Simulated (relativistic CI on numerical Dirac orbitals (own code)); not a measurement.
Radial Dirac CI calculation of Sm4+: levels, rates and radial parameters.

Command:

```sh
python run_levels.py task.json out
```

Input:

```
atom Sm  Z=62  charge=4  electrons=58
nucleus A=152  rms_radius_fm=5.0819
hamiltonian dirac-coulomb  breit=on  qed=on  c_scale=1
orbitals kli  potential=per-configuration
slater_scale 0.85
correlation p86
mixing on
configurations
  [Xe] 4f4
  [Xe] 4f3 5d
  [Kr] 4d10 4f6 5s2 5p4
  [Kr] 4d10 4f5 5s2 5p5
  [Kr] 4d10 4f4 5s2 5p5 5d
  [Xe] 4f2 5d2
  [Xe] 4f3 6s
  [Xe] 4f3 6p
  [Kr] 4d10 4f4 5s2 5p5 5f
  [Kr] 4d10 4f4 5s2 5p5 6s
  [Xe] 4f3 6d
  [Xe] 4f3 7s
  [Kr] 4d10 4f5 5s 5p6
  [Kr] 4d10 4f4 5s 5p6 5f
  [Xe] 4f2 5f 6s
  [Xe] 4f3 5g
  [Xe] 4f3 7d
  [Xe] 4f3 8s
  [Xe] 4f2 5d 5f
  [Xe] 4f3 8d
  [Kr] 4d10 4f3 5s 5p6 6s2
  [Xe] 4f2 6s2
  [Xe] 4f2 6p2
end
```

Hardware: one thread of Neoverse-V2, on a shared host. Rates were computed among at most 60 levels.

**Question.** How large is the problem, and how long does it take?

**Answer.** 27957 determinants at the lowest M give 27957 levels; 225 SCF iterations in all; about 160 s of CPU and 2.2 GiB at the peak.
